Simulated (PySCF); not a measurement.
## What settings do to a single point of [WO3(CH3)]−

The sound run of [WO3(CH3)]− (singlet) uses PySCF 2.14.0, RKS r2SCAN, W def2-SVP with ECP60, O def2-SVP, C def2-SVP, H def2-SVP; non-relativistic Hamiltonian with scalar-relativistic core potentials where named; density fitting; no spin-orbit coupling, grid (50, 194), threshold 1e-8 Eh and 55 cycles, at the relaxed geometry:

```xyz
8

W     0.0000    0.0587   -0.2832
O     1.4622    0.3024   -1.2315
O     0.0000    1.0041    1.2017
O    -1.4622    0.3024   -1.2315
C     0.0000   -2.0176    0.3075
H     0.0000   -2.6722   -0.5819
H     0.8941   -2.2570    0.9094
H    -0.8941   -2.2570    0.9094
```

There W1 has a Mulliken charge of 0.90 e and the dipole about the centre of mass is 2.54 D. Each run below changes one thing and starts from free metal ions and neutral atoms unless it says otherwise; with 55 cycles, smearing, a level shift and second-order steps follow where DIIS fails, and their cycles count. Energy shifts count from the sound run.

| change | outcome | cycles | energy shift (eV) | largest force component (eV/Å) | charge on W1 (e) | dipole about the centre of mass (D) |
| --- | --- | --- | --- | --- | --- | --- |
| threshold 1e-05 | converged | 9 | 0.0000 | 0.02 | 0.89 | 2.54 |
| all coordinates × 0.94 | converged | 10 | 1.51 | 6.30 | 0.85 | 2.41 |
| grid (40, 110) | converged | 11 | -0.0324 | 0.26 | 0.90 | 2.54 |
| cycle limit 3 | not converged | 3 | – | – | – | – |

(1) How does the run with this change end: charge changed by -3, spin kept, limit 61 cycles?

Forces carry noise of the integration grid, about 0.01 to 0.03 eV/Å.

No frequency check is given that shows the relaxed geometry to be a minimum.

Results:

(1) outcome refused.

Cost: 6 of the runs behind this (PySCF; inputs of 8 atoms; 1 unconverged or failed) lasted 1 s to 2.7 min of wall time each (median 4.2 s), on 2 threads of AMD EPYC 9R45 (Zen 5). The hosts were shared, so the times are rough.
